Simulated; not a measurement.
**One reagent, a row of partners**

Four-centre ligand exchange: SiCl₄ ([Cl][Si]([Cl])([Cl])[Cl]) meets different reagents, and the same bond of it breaks. Each row is one chosen step, not always the lowest open to these reactants.

Gas-phase electronic energies, without zero-point energy, by CCSD(T) at an estimated basis limit (MP2 extrapolated from triple and quadruple zeta, plus CCSD(T) − MP2 in triple zeta); the program, def2-TZVPP and QZVPP, frozen cores, on PBE0-D4/def2-TZVP structures. Extrapolation: Hartree–Fock as exp(−7.88 √X), correlation as X^−2.97. All energies, in kJ/mol, count from the separated reactants, without counterpoise correction; the start and end structures are the complexes reached by relaxing down from the saddle, and deeper ones may exist. Brackets give SMILES, or, where every atom is bracketed, only which atoms are joined. Steps whose reference was doubtful or whose search ended elsewhere are left out.

| reactants | products | broken | formed | start structure | saddle | end structure |
| --- | --- | --- | --- | --- | --- | --- |
| SiCl₄ ([Cl][Si]([Cl])([Cl])[Cl]) + HF | SiCl₃F ([F][Si]([Cl])([Cl])[Cl]) + HCl | Cl–Si, F–H | Cl–H, F–Si | -7.2 | 140.2 | -55.3 |
| SiCl₄ ([Cl][Si]([Cl])([Cl])[Cl]) + H₂O | SiHCl₃O ([OH][Si]([Cl])([Cl])[Cl]) + HCl | Cl–Si, H–O | Cl–H, O–Si | -7.4 | 98.7 | -29.3 |
| SiCl₄ ([Cl][Si]([Cl])([Cl])[Cl]) + NH₃ | SiNH₂Cl₃ ([NH2][Si]([Cl])([Cl])[Cl]) + HCl | Cl–Si, H–N | Cl–H, N–Si | -16.3 | 76.2 | 5.1 |
| SiCl₄ ([Cl][Si]([Cl])([Cl])[Cl]) + CH₄ | CH₃Cl₃Si ([CH3][Si]([Cl])([Cl])[Cl]) + HCl | Cl–Si, C–H | Cl–H, C–Si | -3.9 | ? | 66.4 |

Problem. What is the height of the saddle for SiCl₄ ([Cl][Si]([Cl])([Cl])[Cl]) + CH₄? (To be estimated.)

Solution. The calculation gives: 298.5 kJ/mol relative to the separated reactants, the highest of the series; above its start structure the barrier is 298.5 − (-3.9) ≈ 302.3 kJ/mol.

T1 diagnostic: at most 0.011.

For scale, one of the runs: CCSD(T)/def2-TZVPP, 297 basis functions, launched by `dft run in.yaml --threads 8 --pin off --events-out ev --progress --plain --max-ram 19148MiB`. Hardware: 8 CPU threads of an AMD EPYC, shared host. Wall time 11 min; peak host memory 8.9 GiB.
